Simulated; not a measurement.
Isolated molecules relaxed with PBE0-D4/def2-TZVP; ΔE leaves out vibrations. CCSD(T)/CBS adds triple-zeta CCSD(T) − MP2 to the extrapolated MP2 energy (def2 sets, frozen cores). Double bonds are as drawn, so ΔE can hold a change between cis and trans. Functionals use def2-TZVPP. For Ge outer-core shells are correlated without core-valence functions, which leaves a few kJ/mol of doubt a bond. Scalar relativity is left out up to krypton. One conformer a species, not always the lowest.

Consider the formal exchange of groups at a Ge–C bond: `C/C(F)=[CH]/[GeH3]` + `FCOC(F)(F)F` → `FC(F)(F)[O][GeH3]` + `C/C(F)=C/CF`.

`C/C(F)=[CH]/[GeH3]`:

Cartesian coordinates in Å:
```
C 0.095 -1.989 0.755
C 0.307 -0.605 0.272
F 1.610 -0.255 0.339
C -0.571 0.272 -0.188
Ge -0.084 2.051 -0.777
H 0.681 -2.692 0.157
H -0.957 -2.260 0.695
H 0.430 -2.082 1.792
H -1.607 -0.046 -0.226
H -1.364 2.767 -1.237
H 0.905 1.988 -1.952
H 0.555 2.852 0.368
```

`FCOC(F)(F)F`:

Cartesian coordinates in Å:
```
F -1.824 -0.583 -0.644
C -1.031 0.485 -0.370
O -0.207 0.208 0.726
C 0.977 -0.387 0.465
F 1.766 0.388 -0.290
F 1.581 -0.604 1.617
F 0.841 -1.545 -0.177
H -0.441 0.719 -1.260
H -1.662 1.320 -0.066
```

`FC(F)(F)[O][GeH3]`:

```xyz
9

F     1.604   -0.056   -1.974
C     0.988    0.297   -0.851
F     1.819    0.011    0.176
F     0.862    1.636   -0.865
O    -0.173   -0.321   -0.750
Ge   -1.104   -0.375    0.812
H    -0.463   -1.459    1.681
H    -1.030    1.016    1.446
H    -2.502   -0.748    0.325
```

`C/C(F)=C/CF`:

```xyz
12

C    -0.391    1.868   -0.463
C     0.013    0.607    0.197
F     0.439    0.813    1.457
C     0.001   -0.620   -0.304
C     0.423   -1.836    0.431
F    -0.638   -2.729    0.527
H    -0.739    1.677   -1.476
H    -1.192    2.349    0.105
H     0.451    2.565   -0.499
H    -0.349   -0.741   -1.323
H     0.754   -1.596    1.443
H     1.228   -2.358   -0.096
```

```
             species  r2SCANh energy (Eh)
`C/C(F)=[CH]/[GeH3]`          -2295.29688
       `FCOC(F)(F)F`           -551.99446
 `FC(F)(F)[O][GeH3]`          -2491.66702
       `C/C(F)=C/CF`           -355.65030
```

Q: Work out ΔE.

A: ΔE = (-2491.66702) + (-355.65030) − (-2295.29688) − (-551.99446) = -0.02598 Eh = -0.71 eV. CCSD(T)/CBS gives -0.72 eV.

Largest T1 diagnostic among the species: 0.012.

At CCSD(T), def2-SVP lies +0.06 eV from the extrapolated value and def2-TZVPP +0.03 eV. Leaving LDA and LC-ωPBE aside and taking each functional with its dispersion term where it has one, the values, not all of them listed here, spread over 0.09 eV, from BHLYP-D4 to PBE-D4. LDA lies +0.07 eV from PBE without D4.

Wall times of runs on species here (9 to 12 atoms): LC-wPBE/def2-TZVPP single point (4 runs), 2.2 to 3.3 s each; PBE-D4/def2-TZVPP single point (4 runs), 2.2 to 3.1 s each; BHLYP-D4/def2-TZVPP single point (4 runs), 2.8 to 4.2 s each; CCSD(T)/def2-SVP single point (4 runs), 11 to 16 s each; PBE0-D4/def2-TZVP vibrational analysis (4 runs), 2.3 to 3.8 min each; CCSD(T)/def2-TZVPP single point (4 runs), 5 to 6.7 min each. They ran on 4 threads of Arm Neoverse V1. The hosts were shared, so the times are rough. The program was a development build.
